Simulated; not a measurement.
Results of a calculation; reference values are marked as such.
Polarisability of neutral plutonium, [Rn] 5f6 7s2, at imaginary frequency. Level of theory: scalar-relativistic Kohn-Sham, LDA (Slater exchange, Perdew-Wang correlation), spin-unpolarised, spherical densities, finite nucleus; Fermi nuclear charge, rms radius 5.8948 fm (a radial shooting solver on a logarithmic mesh with Libxc functionals). Response by self-consistent Sternheimer equations with the Hartree and adiabatic LDA kernel, the relativistic mass of each level held fixed and spin-orbit coupling left out.

w (hartree)  alpha1(iw) (bohr^3)
0.00266                    138.8
0.0143                     137.2
0.0360                     129.1
0.0697                     109.5
0.118                      80.48
0.186                      52.71
0.280                      32.96
0.413                      20.80
0.605                      13.45
0.892                      8.719
1.35                       5.397
2.12                       3.029
3.59                       1.456
6.94                      0.5341
17.5                      0.1178

Static values: alpha1 = 138.8 bohr^3 (20.57 angstrom^3; uncoupled 370.3). Recommended static value: 132 bohr^3 (Schwerdtfeger and Nagle, 2023 table).

Beside tabulated values, note that spin-unpolarised runs miss the spin-polarisation part of the exchange energy of open shells.

Time and hardware: the calculation behind this took 1.3 s on one thread (processor not recorded).
